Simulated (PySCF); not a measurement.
Isomers of C5H9N3Si, mass 139.057 u with the commonest isotopes. Method: PBE0/pcSseg-1 in PySCF (dipole) on a GFN2-xTB geometry, gas phase. One conformer each, none proved a minimum here; rigid rotors.

Question: Order these by rotational constant C, largest first.
A. `[CH3:1][NH:2][SiH2:3][c:4]1[n:5][cH:6][cH:7][cH:8][n:9]1` with C1–N2–Si3–C4 176°, N2–Si3–C4–N5 -14°
B. `[SiH3:1][c:2]1[cH:3][n:4][n:5][n:6]1[CH:7]1[CH2:8][CH2:9]1` with N5–N6–C7–C8 -15°
C. `[CH3:1][NH:2][SiH2:3][c:4]1[cH:5][cH:6][cH:7][n:8][n:9]1` with C1–N2–Si3–C4 56°, N2–Si3–C4–C5 40°

Answer: B (815.0 MHz), C (773.4 MHz), A (656.8 MHz).

Question: Order these by out-of-plane moment Σ m c² = (Ia + Ib − Ic)/2, largest first.
A. `[SiH3:1][c:2]1[cH:3][n:4][n:5][n:6]1[CH:7]1[CH2:8][CH2:9]1` with N5–N6–C7–C8 -15°
B. `[CH3:1][NH:2][SiH2:3][c:4]1[n:5][cH:6][cH:7][cH:8][n:9]1` with C1–N2–Si3–C4 176°, N2–Si3–C4–N5 -14°
C. `[CH3:1][NH:2][SiH2:3][c:4]1[cH:5][cH:6][cH:7][n:8][n:9]1` with C1–N2–Si3–C4 56°, N2–Si3–C4–C5 40°
D. `[SiH3:1][n:2]1[n:3][n:4][cH:5][c:6]1[CH:7]1[CH2:8][CH2:9]1` with C5–C6–C7–C8 35°
E. `[CH3:1][NH:2][SiH2:3][c:4]1[cH:5][n:6][cH:7][cH:8][n:9]1` with C1–N2–Si3–C4 177°, N2–Si3–C4–C5 -56°

Answer: C (47.83 u·Å²), E (27.22 u·Å²), D (22.68 u·Å²), A (22.22 u·Å²), B (6.01 u·Å²).

Question: Order these by dipole moment, largest first.
A. `[CH3:1][NH:2][SiH2:3][c:4]1[n:5][cH:6][cH:7][cH:8][n:9]1` with C1–N2–Si3–C4 176°, N2–Si3–C4–N5 -14°
B. `[SiH3:1][c:2]1[cH:3][n:4][n:5][n:6]1[CH:7]1[CH2:8][CH2:9]1` with N5–N6–C7–C8 -15°
C. `[CH3:1][NH:2][SiH2:3][c:4]1[cH:5][n:6][cH:7][cH:8][n:9]1` with C1–N2–Si3–C4 177°, N2–Si3–C4–C5 -56°
D. `[CH3:1][NH:2][SiH2:3][c:4]1[cH:5][cH:6][cH:7][n:8][n:9]1` with C1–N2–Si3–C4 56°, N2–Si3–C4–C5 40°
E. `[SiH3:1][n:2]1[n:3][n:4][cH:5][c:6]1[CH:7]1[CH2:8][CH2:9]1` with C5–C6–C7–C8 35°

Answer: E (4.94 D), D (4.30 D), B (4.17 D), A (2.45 D), C (1.22 D).

```tsv
SMILES	point group	Ia (u·Å²)	Ib (u·Å²)	Ic (u·Å²)	κ	μa (D)	μb (D)	μc (D)
CN[SiH2]c1cccnn1	C1	174.99	574.12	653.45	-0.90	1.69	3.74	1.28
[SiH3]c1cnnn1C1CC1	C1	252.72	411.85	620.13	-0.30	0.46	4.14	0.07
[SiH3]n1nncc1C1CC1	Cs	239.23	436.41	630.27	-0.46	2.62	4.19	0.00
CN[SiH2]c1ncccn1	C1	129.25	652.28	769.51	-0.93	1.78	1.68	0.23
CN[SiH2]c1cnccn1	C1	130.23	695.78	771.57	-0.96	0.64	0.00	1.04
```

Timing: 5 timed runs behind this (PBE0/pcSseg-1 NMR shielding; inputs of 18 atoms) took 31 s to 2.7 min of wall time each (median 69 s), on one thread of various Arm Neoverse processors (where recorded). Some hosts were shared with other jobs.
